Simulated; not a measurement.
Input (CCSD(T)/aug-cc-pVDZ):

Input:
```yaml
crystal:
  periodic: [false, false, false]
  atoms:
    - {symbol: C, position_ang: [-1.64689942, -0.75780096, 0.66812012]}
    - {symbol: C, position_ang: [-0.45192723, 0.18576980, 0.66047501]}
    - {symbol: O, position_ang: [-0.72986466, 1.40683897, -0.00022564]}
    - {symbol: C, position_ang: [0.73744896, -0.44877477, -0.04107498]}
    - {symbol: F, position_ang: [1.81690886, 0.38291310, -0.01106905]}
    - {symbol: F, position_ang: [0.45756909, -0.70903630, -1.35158376]}
    - {symbol: H, position_ang: [-1.40281960, -1.70258676, 1.15859310]}
    - {symbol: H, position_ang: [-1.97170223, -0.96286638, -0.35165578]}
    - {symbol: H, position_ang: [-2.47648915, -0.30702054, 1.21616471]}
    - {symbol: H, position_ang: [-0.11987733, 0.37249152, 1.69151831]}
    - {symbol: H, position_ang: [-1.51749609, 1.79654677, 0.39250015]}
    - {symbol: H, position_ang: [1.02526641, -1.39133212, 0.43343908]}
basis:
  gaussian:
    orbitals: aug-cc-pVDZ
total_charge: 1
magnetization: {spin_polarized: true, initial_magnetization: 1}
correlation: {method: ccsd_t, electrons: outside_noble_gas}
```

End of the output:

```
mean field evaluation 4: about -10624.6827 eV, gradient 4.5e0 eV
mean field evaluation 8: about -10624.8352 eV, gradient 2.0e0 eV
mean field evaluation 16: about -10626.6664 eV, gradient 9.7e-5 eV
mean field evaluation 32: about -10624.5960 eV, gradient 3.3e0 eV
mean field evaluation 64: about -10624.3788 eV, gradient 1.8e0 eV
mean field evaluation 96: about -10626.6664 eV, gradient 3.4e-4 eV
mean field evaluation 128: about -10619.7081 eV, gradient 2.9e1 eV
mean field -10626.66639167 eV, -390.5227868807 hartree, gradient 2.7e-6 eV, S^2 0.761418; 5 other end points of the search recorded, 0 dependent functions left out
determinant -10626.66639167 eV, -390.5227868807 hartree, with singles and doubles -10655.04622203 eV, -391.5657264099 hartree
determinant -10624.40591340 eV, -390.4397158363 hartree, with singles and doubles -10653.79619653 eV, -391.5197888200 hartree
6 core orbitals not correlated
reference -10626.66639167 eV, -390.5227868807 hartree; 19, 18 occupied and 167, 168 virtual orbitals, 1855 factors
second order -26.86769375 eV of doubles, -0.00000000 eV of singles
coupled cluster: 7.44 GiB planned
cycle   1  -28.31269619 eV  change    -1.1e0 eV  update   4.1e-2
cycle   2  -28.38605815 eV  change   -7.3e-2 eV  update   1.1e-2
cycle   3  -28.39183245 eV  change   -5.8e-3 eV  update   6.8e-3
cycle   4  -28.39736044 eV  change   -5.5e-3 eV  update   3.8e-3
cycle   5  -28.40197923 eV  change   -4.6e-3 eV  update   2.6e-3
cycle   6  -28.40642246 eV  change   -4.4e-3 eV  update   1.7e-3
cycle   7  -28.40811928 eV  change   -1.7e-3 eV  update   7.0e-4
cycle   8  -28.40845921 eV  change   -3.4e-4 eV  update   3.9e-4
cycle   9  -28.40846503 eV  change   -5.8e-6 eV  update   2.7e-4
cycle  10  -28.40833740 eV  change    1.3e-4 eV  update   2.0e-4
cycle  11  -28.40824296 eV  change    9.4e-5 eV  update   1.4e-4
cycle  12  -28.40824019 eV  change    2.8e-6 eV  update   8.2e-5
cycle  13  -28.40825481 eV  change   -1.5e-5 eV  update   6.1e-5
cycle  14  -28.40826101 eV  change   -6.2e-6 eV  update   4.0e-5
perturbative correction -0.86293972 eV, -0.0317124497 hartree
Total energy: -10655.93759239 eV, -391.5984836666 hartree
```
